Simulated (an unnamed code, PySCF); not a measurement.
Energy difference R1 → P1, each structure at its B3LYP-D3(BJ)/def2-TZVP stationary point, reached from a drawn start; harmonic modes at that level show minima.
R1, H8O2Si2 (SMILES O.[SiH3]O[SiH3]) (charge 0, multiplicity 1):
```xyz
12

Si     1.49974     0.57144     0.24423
O     -0.11255     0.22321     0.12326
Si    -1.57305     0.98700     0.03795
H      2.10222     0.62603    -1.10317
H      1.66029     1.88301     0.91516
H      2.13632    -0.48806     1.05122
H     -2.61759    -0.02574     0.29090
H     -1.75699     1.58230    -1.30400
H     -1.63596     2.05436     1.06232
O      0.16765    -2.56476    -0.81158
H      0.24290    -3.14055    -0.04430
H     -0.11287    -1.70814    -0.46208
```
P1, H8O2Si2 (SMILES O[SiH3].O[SiH3]) (charge 0, multiplicity 1):
```xyz
12

Si    -1.68422     0.04254    -0.16347
O     -3.27913    -0.39374    -0.03325
H     -1.23294    -0.07582    -1.57229
H     -1.63296     1.43825     0.29957
H     -0.84085    -0.83956     0.67928
H     -3.52765    -1.28935    -0.27252
Si     2.20740    -0.00182     0.49189
O      1.16063     0.93014    -0.39347
H      2.14927    -1.42432     0.07840
H      3.60352     0.47322     0.33159
H      1.77792     0.13841     1.89528
H      1.29910     1.00185    -1.34102
```

P less R. No zero-point or thermal terms. One arrangement of each flexible species, with no search for the lowest. No counterpoise correction.

Correlated levels freeze the cores.

Run with the unnamed code (Gaussian orbitals); PySCF for the D3/D4 terms. Each number belongs to the level named beside it.

PBE/def2-TZVPPD gives 202.1 meV for the reaction energy.

### Question
Where do these levels fall relative to PBE: PBE-D3(BJ)/def2-TZVPPD, r2SCAN/def2-TZVPPD, PBE0/def2-TZVPPD, wB97M-V/def2-TZVPPD, B2PLYP/def2-TZVPPD, MP2/aug-cc-pV(Q+d)Z, CCSD(T)/aug-cc-pV(T+d)Z.

### Answer
PBE-D3(BJ)/def2-TZVPPD 8.2; r2SCAN/def2-TZVPPD 10.3; PBE0/def2-TZVPPD 14.3; wB97M-V/def2-TZVPPD 10.9; B2PLYP/def2-TZVPPD 43.0; MP2/aug-cc-pV(Q+d)Z 57.2; CCSD(T)/aug-cc-pV(T+d)Z 53.1 meV. 7 of 7 lie above PBE; the widest gap is to MP2/aug-cc-pV(Q+d)Z.

The unnamed code is a program for electronic structure.
